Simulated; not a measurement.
Reactions of CH₆OS₂Si (`OC([SiH3])(S)S`).

Gas-phase electronic energies from the program, PBE0-D4/def2-TZVP geometries. CCSD(T)/CBS adds triple-zeta CCSD(T) − MP2 to the extrapolated MP2 energy (def2 sets, frozen cores). Functionals use def2-TZVPP. For Br outer-core shells are correlated without core-valence functions, which leaves a few kJ/mol of doubt a bond. Scalar relativity is left out up to krypton. Each species was taken in one conformer, which may not be the lowest.

| reaction | HF/CBS(def2) (kJ/mol) | PBE-D4 (kJ/mol) | MP2/CBS(def2) (kJ/mol) | CCSD(T)/CBS(def2) (kJ/mol) |
| --- | --- | --- | --- | --- |
| `OC([SiH3])(S)S` + `F[SiH](F)S` → `F[SiH](F)S[SiH3]` + `OC(S)S` | -101 | -85 | -86 | -85 |
| `OC([SiH3])(S)S` + `[SiH2]1[SiH2]S1` → `[SiH3][SiH]1[SiH2]S1` + `OC(S)S` | -42 | -47 | -29 | -35 |
| `OC([SiH3])(S)S` + `O[SiH2]N[SiH3]` → `[SiH3]N[SiH2]O[SiH3]` + `OC(S)S` | -165 | -113 | -125 | -127 |
| `OC([SiH3])(S)S` + `C[Si](O)(O)Br` → `C[Si](O)(Br)O[SiH3]` + `OC(S)S` | -164 | -112 | -126 | -128 |
| `OC([SiH3])(S)S` + `C=NCO` → `C=NCO[SiH3]` + `OC(S)S` | -144 | -102 | -110 | -111 |
| `OC([SiH3])(S)S` + `N=C(O)CO` → `OC/C(O)=N\[SiH3]` + `OC(S)S` | -93 | -68 | -71 | -70 |

Largest T1 diagnostic: 0.014, for `[SiH3][SiH]1[SiH2]S1`.

Wall-clock times of runs on species here: PBE0-D4/def2-TZVP vibrational analysis (7 runs), 36 s to 4 min each. They ran on 2 to 4 threads of various AMD EPYC, Arm Neoverse and Intel Xeon processors (where recorded), plus one NVIDIA H100 GPU for one of the runs. Some shared hosts and GPUs; development build.
